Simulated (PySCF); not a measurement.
Calculation: PBE-D3(BJ)/def2-TZVP (PySCF 2.14.0). Isolated molecules, 0 K electronic values unless said otherwise. One relaxed conformer stands for a flexible species; it need not be the lowest. Delta-SCF ions had no search for a lower state. 

Reference species (SMILES): `CC#C[SiH3]` (neutral, multiplicity 1).

| Property | Value |
|---|---|
| vertical ionisation energy (Delta-SCF) | 9.60 eV |
| HOMO | -6.51 eV |

Changed species: `C=C[SiH]=C` (C–C–Si–C torsion 2°).

What does the change do to the vertical ionisation energy (Delta-SCF) and HOMO?

the vertical ionisation energy (Delta-SCF) falls by 1.48 eV, to 8.12 eV; the HOMO rises by 1.25 eV, to -5.26 eV.
